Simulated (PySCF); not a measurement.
## L and K shells in `N[SiH2][SiH2]C[SiH3]`

CH₁₁NSi₃.
Atom-mapped SMILES: `[NH2:1][SiH2:2][SiH2:3][CH2:4][SiH3:5]`

Cartesian coordinates in Å at the PBE0-D3(BJ)/def2-SVP level; atoms count from 1:
```xyz
16
CH11NSi3 angstrom
N      2.691    0.322   -0.852
Si     2.232   -0.131    0.765
Si    -0.009   -0.811    0.656
C     -1.028    0.476   -0.288
Si    -2.867    0.089   -0.405
H      3.673    0.472   -1.060
H      2.127    1.012   -1.338
H      2.353    0.949    1.809
H      3.137   -1.242    1.194
H     -0.578   -0.986    2.032
H     -0.117   -2.128   -0.050
H     -0.622    0.566   -1.310
H     -0.907    1.460    0.196
H     -3.590    1.146   -1.180
H     -3.465    0.014    0.963
H     -3.079   -1.224   -1.088
```

Theory: delta-SCF UKS SCAN, pcX-2 on the ionised atom, pcseg-1 elsewhere, spin-free X2C (PySCF). These are vertical core ionisation energies against the vacuum level, from separate self-consistent calculations with and without the core hole. 2p3/2 and 2p1/2 are the ΔSCF energy of one spin-free 2p hole plus the eigenvalues of a spin–orbit and ligand-field matrix of the shell. The splitting includes the ligand field, and 2p3/2 is the mean of two sublevels.

Problem. Give the 2p3/2 and 2p1/2 binding energies and the splitting.

Solution. 
| atom | environment | 2p3/2 (eV) | 2p1/2 (eV) | splitting (eV) | mean of the shell (eV) |
| --- | --- | --- | --- | --- | --- |
| Si2 | SiH2 silicon | 106.49 | 107.12 | 0.63 | 106.70 |
| Si3 | SiH2 silicon | 106.12 | 106.75 | 0.63 | 106.33 |
| Si5 | SiH3 silicon | 106.57 | 107.20 | 0.63 | 106.78 |

Problem. What are the 1s binding energies of the same atoms?

Solution. Si2 1846.29 eV; Si3 1845.87 eV; Si5 1846.33 eV.

Problem. Which Kα1 and Kα2 emission energies and wavelengths follow?

Solution. The photon carries the difference of the 1s-hole and 2p-hole states, both at the ground state's geometry; λ = 12398.42 eV Å/E.

```
atom  Kα1 (eV)  Kα2 (eV)  λ(Kα1) (Å)  λ(Kα2) (Å)
 Si2   1739.80   1739.17      7.1263      7.1289
 Si3   1739.75   1739.12      7.1266      7.1291
 Si5   1739.76   1739.13      7.1265      7.1291
```

Over the 3 silicon sites the 1s value ranges over 0.46 eV, 2p3/2 over 0.45 eV and Kα1, their difference, over 0.05 eV.

Problem. And the 1s levels of the other atoms?

Solution. C4 (sp3 carbon bound to silicon) 289.91 eV; N1 (silicon-bound nitrogen) 404.65 eV.

Geometry: PBE0-D3(BJ)/def2-SVP, one conformer, isolated molecule.

Timing: the PySCF run behind this (16 atoms in its input) took 48 s (wall time) on one thread of Intel Xeon Platinum 8375C, with a peak memory of 0.67 GiB. The host was shared with other jobs, which can slow a run.
